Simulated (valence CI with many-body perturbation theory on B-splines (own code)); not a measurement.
## Cf⁶⁶⁺: one-electron terms

Calculated by valence CI with perturbative core correlation (CI+MBPT): four valence electrons over a frozen Dirac-Fock core [Ar] 3d10, a basis of 11 s, 11 p, 9 d, 7 f, 5 g, 2 h, 1 i functions for each j, with the one-electron correlation potential Σ1 (screened to all orders), the two-electron term Σ2, the three-electron term Σ3, Breit, model QED; selected single and double excitations, second order for the rest (own B-spline code, finite nucleus).

The last digits are not significant, and no measured levels were compared; by estimate large intervals hold to a few tenths of a per cent, small ones and those within an open d or f shell to about a per cent.

These are the spectroscopic orbitals of the CI (the correlating ones are not listed), shaped by the core and the other valence electrons. h is the expectation value of the core's Dirac-Fock operator, without the valence repulsion; Σ1 is computed up to l = 3 at one energy for each symmetry, that of its lowest orbital but kept below the first core excitation, so for empty shells it is not the orbital's own correlation shift; Breit and QED include the response of the core.

```
Orbital  h (hartree)  Σ1 (cm⁻¹)  Breit (cm⁻¹)  QED (cm⁻¹)  ⟨r⟩ (bohr)
  4s1/2      -203.42     -17587         49413       37379      0.2614
  5s1/2      -122.51      -6454         22222       17402      0.4357
  6s1/2      -81.823      -3157         11627        9371      0.6560
  7s1/2      -58.497      -1808          6934        5634      0.9203
  4p1/2      -197.34     -19376         77161        5978      0.2559
  5p1/2      -119.51      -7155         35101        2801      0.4338
  6p1/2      -80.155      -3548         18472        1531      0.6565
  7p1/2      -57.476      -2045         11101         927      0.9237
  4p3/2      -180.41     -14577         37956        7260      0.2818
  5p3/2      -111.44      -5914         17785        3478      0.4668
  6p3/2      -75.683      -3056         11158        1933      0.6966
  7p3/2      -54.742      -1803          6803        1185      0.9708
  4d3/2      -171.74     -17800         33634       -1111      0.2675
  5d3/2      -107.24      -6967         15965        -461      0.4573
  6d3/2      -73.336      -3566          8820        -238      0.6915
  4d5/2      -168.35     -16000         21681         488      0.2742
  5d5/2      -105.57      -6250          9860         303      0.4656
  6d5/2      -72.388      -3202          5496         188      0.7014
  4f5/2      -159.41     -16739         15749       -1158      0.2438
  5f5/2      -101.54      -5506          6644        -547      0.4409
  4f7/2      -158.34     -15381          7635        -413      0.2468
  5f7/2      -100.95      -5097          3301        -171      0.4444
  5g7/2       -98.72                      920        -158      0.3994
  5g9/2      -98.459                      164        17.5      0.4012
```

Among the shells of the start configuration 4s2 4p2, Σ1 is largest in size for 4p1/2, where it is 0.045 % of h.

Lowest root of each symmetry, sizes in configuration state functions:

```tsv
J	Parity	Roots	Reference	Variational	Second order	Change by selected CI (cm⁻¹)	Change by second order (cm⁻¹)
0	even	8	34	16237	47757	-10388	-1
1	even	10	70	36649	141449	-8282	-4
2	even	16	106	39995	273652	-9040	-24
3	even	11	96	40000	329418	-14194	-42
4	even	6	82	39994	272808	-15874	-32
5	even	2	47	24628	245221	-9919	-23
0	odd	3	16	10286	49821	-10475	-3
1	odd	7	44	29150	134020	-12251	-4
2	odd	9	57	39998	230971	-9988	-6
3	odd	7	53	39996	345980	-12535	-20
4	odd	3	37	30803	285619	-10527	-16
```

Timing: the run behind this needed 3.1 min of wall time on one thread of Arm Neoverse V2. The host was shared with other jobs.
